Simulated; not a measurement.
Start from `C[CH](C)[Zn][NH2]` and change one atom or group to get `C[CH](C)[Zn][Cl]`.

PBE0-D4/def2-TZVP geometries, multiplicity 1. Each molecule was computed in one conformer, which needn't be the lowest.

Scalar relativity is left out up to krypton.

```json
{"property": "HOMO energy (PBE0/def2-TZVPP) / eV", "`C[CH](C)[Zn][NH2]`": "-6.52"}
{"property": "HOMO–LUMO gap (PBE/def2-TZVPP) / eV", "`C[CH](C)[Zn][NH2]`": "4.45"}
{"property": "size of the dipole moment (PBE/def2-TZVPP) / D", "`C[CH](C)[Zn][NH2]`": "0.82"}
{"property": "HOMO energy (B3LYP/def2-TZVPP) / eV", "`C[CH](C)[Zn][NH2]`": "-6.30"}
{"property": "HOMO–LUMO gap (PBE0/def2-TZVPP) / eV", "`C[CH](C)[Zn][NH2]`": "6.52"}
{"property": "HOMO–LUMO gap (ωB97M-V/def2-TZVPP) / eV", "`C[CH](C)[Zn][NH2]`": "10.19"}
```

(1) Give the same properties after the change, and the shifts. (Estimate.)

## Answers

(1) The program gave:
```json
{"property": "HOMO energy (PBE0/def2-TZVPP) / eV", "`C[CH](C)[Zn][Cl]`": "-7.52", "shift": "-1.00"}
{"property": "HOMO–LUMO gap (PBE/def2-TZVPP) / eV", "`C[CH](C)[Zn][Cl]`": "5.15", "shift": "0.70"}
{"property": "size of the dipole moment (PBE/def2-TZVPP) / D", "`C[CH](C)[Zn][Cl]`": "2.76", "shift": "1.94"}
{"property": "HOMO energy (B3LYP/def2-TZVPP) / eV", "`C[CH](C)[Zn][Cl]`": "-7.37", "shift": "-1.07"}
{"property": "HOMO–LUMO gap (PBE0/def2-TZVPP) / eV", "`C[CH](C)[Zn][Cl]`": "7.04", "shift": "0.52"}
{"property": "HOMO–LUMO gap (ωB97M-V/def2-TZVPP) / eV", "`C[CH](C)[Zn][Cl]`": "10.74", "shift": "0.55"}
```

With PBE0 the HOMO falls by 1.00 eV and the LUMO falls by 0.48 eV, so the gap widens by about 0.52 eV. PBE moves the HOMO by -1.25 eV and ωB97M-V by -0.80 eV. Dipoles are sizes alone; their direction can turn.

Positive LUMOs are unbound, so they and the gaps depend on the basis.

B3LYP here is the variant with VWN-RPA as its local correlation; programs differ in this.

Wall times of runs on species here (12 to 14 atoms): PBE0-D4/def2-TZVPP single point (2 runs), 3.6 to 5.5 s each; B97M-V/def2-TZVPP single point (2 runs), 8 to 16 s each; wB97M-V/def2-TZVPP single point (2 runs), 12 to 21 s each; PBE0-D4/def2-TZVP relaxation (2 runs), 24 to 56 s each; PBE0-D4/def2-TZVP vibrational analysis (2 runs), 3.1 to 5.1 min each. They ran on 4 threads of Arm Neoverse V1 or Intel Xeon Platinum 8488C. The hosts were shared, and the program was a development build.
